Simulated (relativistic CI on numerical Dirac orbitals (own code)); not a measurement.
## What each ingredient does to the levels of Ts53+

Base calculation: Dirac-Coulomb-Breit CI, separate exchange-only KLI orbitals for each configuration, QED by a radiative potential, unscaled Slater integrals.

Configurations in the expansion (outside the closed core [Kr] 4d10): 4f14 5s2 5p2, 4f14 5s2 5p 5d, 4f14 5s 5p3, 4f14 5s2 5d2, 4f14 5p4, 4f14 5s2 5p 5f, 4f14 5s 5p2 5d, 4f14 5s2 5p 5g, 4f14 5s2 5f2, 4f14 5s 5p2 5f, 4f14 5p2 5d2, 4f12 5s2 5p4, 4f14 5s2 5d 5f, 4f14 5s 5p2 5g, 4f14 5s2 5p 6s, 4f14 5s2 5g2, 4f13 5s2 5p3, 4f14 5s 5p 5d2, 4f14 5p3 5d, 4f14 5s2 5d 6s, 4f13 5s 5p4, 4f14 5p2 5f2, 4f14 5s2 5d 5g, 4f14 5s2 5p 6p, 4f14 5s 5p 5d 5f, 4f14 5p3 5f, 4f14 5s2 5f 6s, 4f14 5s2 5f 5g, 4f14 5p2 5g2, 4f14 5s 5p 5d 6s, 4f13 5s2 5p 5d2, 4f14 5s2 5p 6d, 4f14 5p3 6s, 4f14 5s 5p2 6s, 4f13 5s 5p3 5d, 4f14 5s2 6s2. Levels of other configurations are missing.

Variants: (1) QED terms removed. Shifts of the energy above 4f14 5s2 5p2 3P_0, in eV, for the lowest level and the first level of each name with at least 55 % of one term (blank where a level changes its place among those of its configuration and J or its character, or is not in the variant):

| Level | Base | Δ(1) |
| --- | --- | --- |
| 4f14 5s2 5p2 3P_0 | 0.000 | 0.000 |
| 4f14 5s2 5p2 3P_1 | 363.684 | +0.095 |
| 4f14 5s2 5p2 1D_2 | 367.315 | +0.097 |
| 4f14 5s2 5p 5d 3F°_2 | 550.551 | +0.824 |
| 4f14 5s2 5p2 3P_2 | 734.130 | +0.206 |
| 4f14 5s2 5p2 1S_0 | 742.988 | +0.208 |
| 4f14 5s2 5p 5f 3G_3 | 843.624 | +0.840 |
| 4f14 5s 5p3 3D°_3 | 854.558 | +2.193 |
| 4f14 5s 5p3 3P°_0 | 859.204 | +2.171 |
| 4f14 5s 5p3 1D°_2 | 868.053 | +2.159 |
| 4f14 5s2 5p 5d 3P°_0 | 929.629 | +0.965 |
| 4f14 5s2 5p 5d 3P°_1 | 930.187 | +0.957 |
| 4f13 5s2 5p3 3D_1 | 933.790 | -1.224 |
| 4f14 5s2 5p 5d 3F°_4 | 977.586 | +0.844 |

At this charge energies of transitions that change n are usually good to better than 1 %, and those within a shell (Δn = 0) to a few per cent.

Ionisation energy from the two ground configurations alone: base 2767.21 eV; QED terms removed 2767.95 eV.

LS names give the leading component of a level, which can be under half, so a name can repeat, a term be missing and a line seem to break the LS rules.

Time and hardware: of two timed runs behind this, the shorter took 4.3 s of wall time and the longer 5.7 s, on one thread (processor not recorded).
